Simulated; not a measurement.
Compare A (`CC(F)(F)[SiH3]`) with its isomer B (`CC(F)[SiH2]F`).

Isolated molecules relaxed with PBE0-D4/def2-TZVP; ΔE leaves out vibrations. CCSD(T)/CBS is the MP2 limit (def2-TZVPP, def2-QZVPP) plus CCSD(T) − MP2 in def2-TZVPP, frozen cores. DFT in def2-TZVPP. B3LYP here is the variant with VWN-RPA as its local correlation; programs differ in this. One conformer a species, not always the lowest.

A:

Z-matrix (Å, degrees):
```
C
C 1 1.502
H 1 1.091 2 110.2
H 1 1.091 2 110.2 3 -120.3
H 1 1.092 2 109.1 3 119.8
F 2 1.376 1 108.7 3 -62.5
F 2 1.376 1 108.7 3 -177.2
Si 2 1.925 1 116.7 3 60.2
H 8 1.484 2 108.4 1 59.6
H 8 1.484 2 108.4 1 -59.6
H 8 1.481 2 108.6 1 -180.0
```

B:

Z-matrix (Å, degrees):
```
C
C 1 1.511
H 1 1.093 2 110.2
H 1 1.092 2 111.1 3 -119.9
H 1 1.092 2 110.4 3 119.5
F 2 1.401 1 109.1 3 -176.5
Si 2 1.889 1 114.3 3 61.8
H 2 1.099 1 109.8 3 -60.1
F 7 1.600 2 109.2 1 49.2
H 7 1.481 2 110.8 1 168.5
H 7 1.485 2 109.2 1 -68.5
```

(1) Which is lower in electronic energy at CCSD(T)/CBS, and by how much? (Estimate.)

(2) Give E(B) − E(A) in kcal/mol with MP2/def2-TZVPP, PBE-D4, CCSD/def2-TZVPP, ωB97M-V, B3LYP, CCSD(T)/def2-TZVPP, PBE0-D4. (Estimate.)

Largest T1 diagnostic: 0.012.

## Answers

(1) The program gave: B, by 43.0 kcal/mol.

(2) The calculation gave: MP2/def2-TZVPP -44.2, PBE-D4 -38.2, CCSD/def2-TZVPP -42.5, ωB97M-V -40.8, B3LYP -41.3, CCSD(T)/def2-TZVPP -41.8, PBE0-D4 -39.8. None reverses the order clearly.

From PBE to PBE0 (25 % exact exchange), in def2-TZVPP and without D4, E(B) − E(A) moves by −1.6 kcal/mol.

Wall times of runs on species here (11 atoms): PBE-D4/def2-TZVPP single point (2 runs), 2 to 2.5 s each; PBE0-D4/def2-TZVPP single point (2 runs), 2.3 to 2.9 s each; wB97M-V/def2-TZVPP single point (2 runs), 9 to 12 s each; MP2/def2-QZVPP single point (2 runs), 16 to 22 s each; PBE0-D4/def2-TZVP vibrational analysis, 2.2 min; CCSD(T)/def2-TZVPP single point (2 runs), 2.2 to 3 min each. They ran on 4 threads of Arm Neoverse V1 or Arm Neoverse V2. The hosts were shared with other jobs. The program was a development build.
